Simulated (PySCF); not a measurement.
Match the calculated data to a structure.

All candidates are C8H13N.

| technique | computed result |
| --- | --- |
| 13C NMR | chemical shifts (computed TMS as zero) by class: 153.1 (1 C), 152.1 (1 C), 129.7 (1 C), 76.2 (1 C), 46.9 (1 C), 46.7 (1 C), 29.2 (1 C), 16.1 (1 C) ppm [GIAO PBE0/pcSseg-1] |
| Rotational structure | rotational constants A, B, C: 3.839, 0.881, 0.774 GHz [GFN2-xTB] |
| 1H NMR | chemical shifts (computed TMS as zero) by class: 7.65 (1 H), 7.09 (1 H), 5.52 (1 H), 3.89 (1 H), 2.91 (1 H), 2.71 (1 H), 2.70 (1 H), 2.58 (1 H), 2.40 (1 H), 2.05 (1 H), 1.09 (3 H) ppm [GIAO PBE0/pcSseg-1] |
| Dipole | 1.26 D [PBE0/pcSseg-1] |
| NMR, other nuclei | isotropic shieldings of nuclei other than C and H, by class: -157 (1 N) ppm [GIAO PBE0/pcSseg-1] |

Electronic properties: PySCF, gas phase, density fitting. Levels stand in brackets. One conformer (not necessarily the lowest) at the GFN2-xTB geometry, without solvent, vibrations or thermal averaging. NMR classes are plain means over equivalent atoms (diastereotopic ones count apart unless rotation or inversion swaps them), as if these changed places fast.

**Question.** Which candidate is it?
A. `C=C(CC#N)C(C)(C)C`
B. `C1=CCN(C2CCC2)C1`
C. `[H]/N=C\[C@@H]1CCC[C@H]2C[C@H]21`
D. `C=N[C@@H]1CC=C(CC)C1`
E. `C=CCN=C1CCCC1`

**Answer.** D. It is `C=N[C@@H]1CC=C(CC)C1`. Numbering: `[CH2:1]=[N:2][C@@H:3]1[CH2:4][CH:5]=[C:6]([CH2:7][CH3:8])[CH2:9]1`. Its formula, C8H13N, gives 3 degrees of unsaturation: 1 ring and 2 π bonds in the structure found. 8 carbons fall into 8 classes; from least to most shielded: fully substituted alkene carbon [C6] (153.1 ppm), imine carbon [C1] (152.1 ppm), alkene CH carbon [C5] (129.7 ppm), ring sp3 carbon bound to nitrogen [C3] (76.2 ppm), allylic carbon [C4] (46.9 ppm), allylic carbon [C9] (46.7 ppm), allylic carbon [C7] (29.2 ppm), methyl carbon [C8] (16.1 ppm). Hydrogen classes from least to most shielded: 1 H on an imine carbon, C1 (7.65 ppm), 1 H on an imine carbon, C1 (7.09 ppm), 1 H on an alkene CH carbon, C5 (5.52 ppm), 1 H on an sp3 carbon bound to nitrogen, C3 (3.89 ppm), 1 H on an allylic carbon, C4 (2.91 ppm), 1 H on an allylic carbon, C9 (2.71 ppm), 1 H on an allylic carbon, C9 (2.70 ppm), 1 H on an allylic carbon, C4 (2.58 ppm), 1 H on an allylic carbon, C7 (2.40 ppm), 1 H on an allylic carbon, C7 (2.05 ppm), 3 H on a methyl carbon, C8 (1.09 ppm, a mean of values up to 0.5 ppm apart in this geometry). The other shieldings belong to: -157 ppm, imine nitrogen [N2]. The optimised geometry has point group C1 and is an asymmetric top.

The others, at the same levels:
- `C=C(CC#N)C(C)(C)C` fails: it has 6 carbon classes against 8; its computed 13C shifts are 159.3 (1 C), 123.9 (1 C), 120.8 (1 C), 39.0 (1 C), 30.8 (3 C), 22.6 (1 C) ppm, 1H shifts are 5.42 (1 H), 5.38 (1 H), 2.98 (2 H), 1.22 (9 H) ppm and rotational constant A is 2.438 GHz (against 3.839 GHz).
- `C=CCN=C1CCCC1` fails: its computed 13C shifts are 181.4 (1 C), 151.3 (1 C), 117.9 (1 C), 61.5 (1 C), 40.3 (1 C), 31.2 (1 C), 29.1 (1 C), 27.7 (1 C) ppm, 1H shifts are 6.85 (1 H), 5.36 (1 H), 5.26 (1 H), 4.08 (2 H), 2.44 (2 H), 2.09 (2 H), 1.86 (2 H), 1.72 (2 H) ppm and rotational constant A is 4.930 GHz (against 3.839 GHz).
- `C1=CCN(C2CCC2)C1` fails: it has 5 carbon classes against 8; its computed 13C shifts are 135.1 (2 C), 63.1 (2 C), 60.5 (1 C), 28.6 (2 C), 14.9 (1 C) ppm, 1H shifts are 5.86 (2 H), 3.68 (4 H), 2.97 (1 H), 2.04 (2 H), 2.00 (2 H), 1.89 (1 H), 1.86 (1 H) ppm and rotational constant A is 4.438 GHz (against 3.839 GHz).
- `[H]/N=C\[C@@H]1CCC[C@H]2C[C@H]21` fails: its computed 13C shifts are 180.7 (1 C), 50.1 (1 C), 28.7 (1 C), 27.3 (1 C), 22.2 (1 C), 14.6 (1 C), 14.1 (1 C), 13.3 (1 C) ppm, 1H shifts are 10.37 (1 H), 8.17 (1 H), 2.21 (1 H), 2.13 (1 H), 1.56 (1 H), 1.43 (1 H), 1.26 (1 H), 1.23 (1 H), 1.13 (1 H), 1.11 (1 H), 0.85 (1 H), 0.67 (1 H), -0.17 (1 H) ppm and rotational constant A is 2.726 GHz (against 3.839 GHz).

Each candidate is one conformer, not necessarily the lowest. The conformers computed, where there is a choice (atom-mapped SMILES and torsion angles):
- `[CH2:1]=[C:2]([CH2:3][C:4]#[N:5])[C:6]([CH3:7])([CH3:8])[CH3:9]`: C1–C2–C3–C4 -90°, C1–C2–C6–C7 -111°

The conformers of `C=N[C@@H]1CC=C(CC)C1`, `C=CCN=C1CCCC1`, `C1=CCN(C2CCC2)C1` and `[H]/N=C\[C@@H]1CCC[C@H]2C[C@H]21` aren't listed.

Cost: 5 timed runs behind this (PBE0/pcSseg-1 NMR shielding; inputs of 22 atoms) took 35 s to 1.9 min of wall time each (median 42 s), on one thread of Arm Neoverse V1 (where recorded). Some hosts were shared with other jobs, which can slow a run.
